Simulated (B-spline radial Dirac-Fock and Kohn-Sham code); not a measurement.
**Sg⁹⁴⁺: eigenvalues, ΔSCF and the reference**

System: the Sg⁹⁴⁺ ion, [Ne] 3s2 (predicted ground configuration).

The density-functional columns are spherical, spin-unpolarised Dirac-Kohn-Sham results without Breit or QED terms: −ε is minus the orbital energy of the initial state and ΔSCF the difference of two total energies. The reference in the last column comes from ΔSCF Dirac-Fock with Breit, self-energy and vacuum polarisation, finite nucleus, configuration average. All numbers are from a radial atomic solver, in eV; a selection of levels is shown. The Kohn-Sham columns are given as differences from the reference. For the 1s level of heavy atoms much of the gap between ΔSCF and the reference is the Breit and QED part, -1198.4 eV here; for other levels the error of the functional can be larger.

```tsv
level	LDA −ε − DF	LDA ΔSCF − DF	Dirac-Fock
K	+149.1	+1225.7	175460.3
L1	-213.3	+52.4	42906.8
L2	-72.1	+268.0	42008.6
L3	-164.8	+86.4	33925.0
M1	-33.0	+69.5	17308.5
```

For the outermost level NIST gives 17300 ± 400 eV (theoretical); the differences from it are LDA −ε -24.51, LDA ΔSCF +77.99, Dirac-Fock +8.46 eV.

Values without a named source are computed, but for edge energies of neutral atoms, which are taken from tables.
